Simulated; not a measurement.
[Cr(NO)(CN)5]3- (CrC5N6O³⁻). Charge -3, multiplicity 4. Geometry PBE-D4/def2-SVP; atoms count from 1.

Cartesian coordinates in Å:
```
Cr -0.043 0.040 0.045
N -1.533 0.566 1.082
O -2.637 0.140 1.379
C 1.716 -0.345 -1.057
N 2.697 -0.579 -1.684
C 0.875 -0.916 1.656
N 1.363 -1.449 2.598
C -0.823 0.895 -1.689
N -1.305 1.394 -2.654
C 0.797 1.902 0.629
N 1.231 2.950 0.978
C -0.917 -1.783 -0.493
N -1.422 -2.815 -0.790
```

A multiply charged anion in the gas phase is held together partly by the finite basis. The charge -3 quartet is spin-contaminated (final ⟨S²⟩ up to 4.38, 3.75 for a pure state). The highest occupied level of the charge -3 quartet lies above zero (up to 5.80 eV). The electron is either unbound and held by the finite basis, or the level is raised by self-interaction error. At PBE0-D4/def2-SVP a doublet of charge -3 lies 0.86 eV below the quartet, each at its own geometry.

**Question.** Estimate the Mulliken populations from the PBE0/def2-SVP orbitals of the program.

**Answer.** 
| atom | charge (e) | spin (α − β) | d electrons |
| --- | --- | --- | --- |
| Cr1 | -0.33 | 3.22 | 4.57 |
| N2 | -0.06 | -0.02 | – |
| O3 | -0.32 | 0.13 | – |
| C4 | -0.13 | -0.12 | – |
| N5 | -0.33 | 0.07 | – |
| C6 | -0.12 | -0.14 | – |
| N7 | -0.34 | 0.06 | – |
| C8 | -0.12 | -0.15 | – |
| N9 | -0.34 | 0.06 | – |
| C10 | -0.13 | -0.12 | – |
| N11 | -0.34 | 0.08 | – |
| C12 | -0.13 | -0.17 | – |
| N13 | -0.32 | 0.09 | – |
Mulliken values depend strongly on the basis.

**Question.** Where does the spin sit?

**Answer.** Summed by element: Cr 3.22, N 0.35, O 0.13, C -0.69, of 3 unpaired in all. Largest on single atoms: Cr1 3.22, C12 -0.17, C8 -0.15.

**Question.** And the Mayer bond orders between heavy atoms (over 0.3)?

**Answer.** Cr1–N2 0.97 (1.89 Å); Cr1–C4 0.83 (2.11 Å); Cr1–C6 0.88 (2.09 Å); Cr1–C8 0.88 (2.09 Å); Cr1–C10 0.83 (2.13 Å); Cr1–C12 0.88 (2.09 Å); N2–O3 1.74 (1.22 Å); C4–N5 2.92 (1.19 Å); C6–N7 2.92 (1.19 Å); C8–N9 2.92 (1.19 Å); C10–N11 2.93 (1.19 Å); C12–N13 2.93 (1.19 Å).
